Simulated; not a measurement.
Reactions of CH$_{7}$AlOSn, SMILES `[CH3][SnH]([OH])[AlH2]`.

Computed with an electronic-structure code on PBE0-D4/def2-TZVP structures; ΔE is electronic, products minus reactants. CCSD(T)/CBS is the MP2 limit (def2-TZVPP, def2-QZVPP) plus CCSD(T) − MP2 in def2-TZVPP, frozen cores. This one scheme is used for every species. DFT in def2-TZVPP. def2 core potentials past Kr. For Ga, Sn outer-core shells are correlated without core-valence functions, which leaves a few kJ/mol of doubt a bond. Scalar relativity is left out up to krypton. Each species was taken in one conformer, which may not be the lowest.

| reaction | MP2/CBS(def2) (kJ/mol) | B2PLYP (kJ/mol) |
| --- | --- | --- |
| `[CH3][SnH]([OH])[AlH2]` + `N#[C][GaH][Cl]` → `[CH3][Ga]([Cl])[C]#N` + `[OH][SnH2][AlH2]` | -13 | -16 |
| `[CH3][SnH]([OH])[AlH2]` + SiH₄ → `[CH3][SnH]([AlH2])[SiH3]` + H₂O | -16 | -4 |
| `[CH3][SnH]([OH])[AlH2]` → `[CH3][SnH2][O][AlH2]` | -122 | -124 |
| `[CH3][SnH]([OH])[AlH2]` + CH₃OH → `C[O][SnH]([CH3])[OH]` + `[AlH3]` | 6 | 8 |
| `[CH3][SnH]([OH])[AlH2]` + H₂O → `[CH3][SnH]([OH])[OH]` + `[AlH3]` | 4 | -1 |
| `[CH3][SnH]([OH])[AlH2]` + CH₄ → `[CH3][SnH]([CH3])[AlH2]` + H₂O | 40 | 52 |
| `[CH3][SnH]([OH])[AlH2]` + H₂ → `[OH][SnH2][AlH2]` + CH₄ | -25 | -43 |

Q: Give the CCSD(T)/CBS values in the same order. (Estimate.)

A: the program gave: -14, -14, -118, 9, 6, 42, -33 kJ/mol.

Largest T1 diagnostic: 0.014, for `[OH][SnH2][AlH2]`.

Wall-clock times of runs on species here (2 to 13 atoms): PBE0-D4/def2-TZVPP single point (15 runs), 0.05 to 47 s each on 2 to 4 threads, plus one NVIDIA H100 GPU for one of the runs; PBE0-D4/def2-TZVP vibrational analysis (11 runs), 0.15 s to 3.9 min each on 2 to 4 threads. They ran on various AMD EPYC, Arm Neoverse and Intel Xeon processors (where recorded). Some hosts and some GPUs were shared, and the program was a development build.
